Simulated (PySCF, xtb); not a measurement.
Zn(NH2)(SMe) (CH₅NSZn), SMILES C[S][Zn][NH2]. Other conformers were not sampled.

Harmonic wavenumbers (cm⁻¹) from GFN2-xTB (xtb) at its own minimum, in rising order: 40, 62, 89, 123, 151, 272, 444, 605, 608, 714, 942, 954, 1316, 1447, 1456, 1526, 3030, 3037, 3044, 3419, 3437.

Problem. What does PBE-D3(BJ)/def2-SVP (PySCF) give at its own minimum? (An estimate is asked for; the answer gives what the named calculation found.)

Solution. 88, 99, 114, 144, 186, 366, 455, 660, 690, 739, 916, 935, 1283, 1406, 1406, 1490, 2976, 3078, 3082, 3422, 3512. Paired by order, the mean absolute difference is 41 cm⁻¹ and the zero-point energies are 38.2 and 38.7 kcal/mol.
